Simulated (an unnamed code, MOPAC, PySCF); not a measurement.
Hf2O4 started as a ring, neutral singlet in the gas phase. The multiplicity was assumed; other spin states weren't computed. In the def2 sets core potentials replace the inner electrons of Hf.

Z-matrix (Å, degrees):
```
O
Hf 1 1.9787
O 2 1.7841 1 107.12
O 2 1.9787 3 107.12 1 87.02
Hf 4 1.9787 2 97.71 3 -105.61
O 5 1.7841 4 107.12 2 -105.62
```
Charge 0, multiplicity 1.

All levels are single points at this geometry (r2SCAN-D4/def2-SVP); Pople sets use spherical d functions. Orbital energies aren't observables, and empty levels follow the basis.

```json
[
 {"level": "B3LYP-D3(BJ)/def2-TZVP in the unnamed code", "HOMO (eV)": "-7.11", "LUMO (eV)": "-3.09", "gap (eV)": "4.02", "dipole (D)": "0.00", "vertical IE, Delta-SCF (eV)": "9.08"},
 {"level": "PBE-D3(BJ)/def2-TZVP in the unnamed code", "HOMO (eV)": "-5.94", "LUMO (eV)": "-3.35", "gap (eV)": "2.59", "dipole (D)": "0.00", "vertical IE, Delta-SCF (eV)": "8.72"},
 {"level": "PBE0-D3(BJ)/def2-TZVP in the unnamed code", "HOMO (eV)": "-7.32", "LUMO (eV)": "-2.71", "gap (eV)": "4.61", "dipole (D)": "0.00", "vertical IE, Delta-SCF (eV)": "–"},
 {"level": "r2SCAN-D4/def2-TZVP in the unnamed code", "HOMO (eV)": "-6.17", "LUMO (eV)": "-2.93", "gap (eV)": "3.24", "dipole (D)": "0.00", "vertical IE, Delta-SCF (eV)": "–"},
 {"level": "B3LYP/6-31G* (LANL2DZ on Hf) in PySCF", "HOMO (eV)": "-7.05", "LUMO (eV)": "-3.18", "gap (eV)": "3.87", "dipole (D)": "0.00", "vertical IE, Delta-SCF (eV)": "9.19"},
 {"level": "HF/6-31G* (LANL2DZ on Hf) in PySCF", "HOMO (eV)": "-10.73", "LUMO (eV)": "-0.90", "gap (eV)": "9.83", "dipole (D)": "0.00", "vertical IE, Delta-SCF (eV)": "–"},
 {"level": "PM6 in MOPAC", "HOMO (eV)": "-10.98", "LUMO (eV)": "-3.11", "gap (eV)": "7.87", "dipole (D)": "0.00", "vertical IE, Delta-SCF (eV)": "–"},
 {"level": "PM7 in MOPAC", "HOMO (eV)": "-10.78", "LUMO (eV)": "-2.00", "gap (eV)": "8.78", "dipole (D)": "0.00", "vertical IE, Delta-SCF (eV)": "–"}
]
```

The unnamed code is a first-principles code.
